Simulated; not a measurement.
`O[SiH2][SiH2][ZnH]` + `BS` → `B[S][ZnH]` + `O[SiH2][SiH3]` at 400 K and 1 bar (cleavage of the Zn–Si bond).

Program: an electronic-structure code. Geometries: PBE0-D4/def2-TZVP. ΔE: electronic, gas phase. CCSD(T)/CBS is the MP2 limit (def2-TZVPP, def2-QZVPP) plus CCSD(T) − MP2 in def2-TZVPP, frozen cores. This one scheme is used for every species. Scalar relativity is left out up to krypton. One conformer a species, not always the lowest.

```tsv
species	CCSD(T)/CBS energy (Eh)	H − E (kJ/mol)	S (J/(mol·K))
`O[SiH2][SiH2][ZnH]`	-2435.34375	180.4	423.7
`BS`	-424.38198	95.9	260.4
`B[S][ZnH]`	-2202.78318	99.3	329.5
`O[SiH2][SiH3]`	-656.96789	175.5	352.4
```

H − E and S are ideal-gas, rigid-rotor, harmonic terms from PBE0-D4/def2-TZVP, for one conformer and one mirror image of each species. 1 Eh = 2625.50 kJ/mol, R = 8.31446 J/(mol·K).

Q: By hand: ΔE, ΔH, ΔS and ΔG.

A: ΔE = (-2202.78318) + (-656.96789) − (-2435.34375) − (-424.38198) = -0.02534 Eh = -66.5 kJ/mol. Δ(H − E) = 99.3 + 175.5 − 180.4 − 95.9 = -1.5, so ΔH = -68.0 kJ/mol. ΔS = 329.5 + 352.4 − 423.7 − 260.4 = -2.2 J/(mol·K). ΔG = -68.0 − 400 × (-2.2)/1000 = -67.1 kJ/mol.

Q: By hand: the equilibrium constant, and the temperature at which ΔG would vanish if ΔH and ΔS stayed fixed.

A: log₁₀ K = −ΔG/(RT ln 10) = 8.8. ΔG = 0 at ΔH/ΔS = 30909 K, far beyond where these terms or the molecules hold.

The number of gas molecules stays the same, so ΔS is small and ΔH decides. A doubt of 5 kJ/mol in ΔE shifts log₁₀ K by 0.7 here. Other conformers and mirror images would add mixing entropy, several J/(mol·K) or more a flexible species. Modes under 60 cm⁻¹, often nearly free rotors, make the harmonic entropy too high. These are equilibria of isolated gas molecules and say nothing of rates. Largest T1 diagnostic: 0.017 (customary marks: 0.02 for closed shells, 0.045 for open ones).

Wall times of runs on species here (5 to 10 atoms): CCSD(T)/def2-TZVPP single point (2 runs), 1.5 to 2.4 s each on 2 threads, plus one NVIDIA H100 GPU for one of the runs; MP2/def2-QZVPP single point, 11 s on 2 threads; CCSD(T)/def2-QZVPP single point, 12 s on 2 threads; PBE0-D4/def2-TZVP vibrational analysis (4 runs), 8 s to 3 min each on 2 to 4 threads. They ran on AMD EPYC 7R13 or Arm Neoverse V1 (where recorded). Some hosts and some GPUs were shared, and the program was a development build.
